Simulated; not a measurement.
Gas-phase electronic energies from the program, PBE0-D4/def2-TZVP geometries. CCSD(T)/CBS adds triple-zeta CCSD(T) − MP2 to the extrapolated MP2 energy (def2 sets, frozen cores). DFT in def2-TZVPP. B3LYP here is the variant with VWN-RPA as its local correlation; programs differ in this. For Ge, Se outer-core shells are correlated without core-valence functions, which leaves a few kJ/mol of doubt a bond. Scalar relativity is left out up to krypton. Each species was taken in one conformer, which may not be the lowest.

`C[SiH]([AlH2])Cl` + `[CH3][GeH]([OH])[SeH]` → `C[O][GeH]([CH3])[SeH]` + `[AlH2][SiH2]Cl`  (substitution at a C–Si bond)

Q: Is it downhill or uphill in electronic energy at CCSD(T)/CBS, and by how much? (An estimate is asked.)

A: The calculation gave: Uphill: ΔE = +102.7 kJ/mol.

Q: What do these levels give: PBE-D4, r2SCAN-D4, B3LYP-D4, ωB97X-V, ωB97M-V, PBE, B3LYP, HF/def2-TZVPP, MP2/def2-TZVPP, SCS-MP2/def2-QZVPP, MP2/CBS(def2), CCSD/CBS(def2)? (An estimate is asked.)

A: the program gave: PBE-D4 100.1, r2SCAN-D4 103.4, B3LYP-D4 95.4, ωB97X-V 96.7, ωB97M-V 101.7, PBE 101.1, B3LYP 96.9, HF/def2-TZVPP 91.5, MP2/def2-TZVPP 106.0, SCS-MP2/def2-QZVPP 101.6, MP2/CBS(def2) 109.9, CCSD/CBS(def2) 102.4 kJ/mol.

Largest T1 diagnostic among the species: 0.011.

In def2-TZVPP, CCSD(T) changes the Hartree–Fock value by +7.3 kJ/mol (the triples alone add +0.2 kJ/mol) and MP2 changes it by +14.6 kJ/mol.

Wall times of runs on species here (7 to 13 atoms): PBE-D4/def2-TZVPP single point (4 runs), 2.4 to 12 s each on 2 to 4 threads, plus one NVIDIA H100 GPU for one of the runs; CCSD(T)/def2-TZVPP single point (4 runs), 23 s to 7.4 min each on 2 to 4 threads, plus one NVIDIA H100 GPU for one of the runs. They ran on various AMD EPYC and Arm Neoverse processors. The hosts and some GPUs were shared with other jobs. The program was a development build.
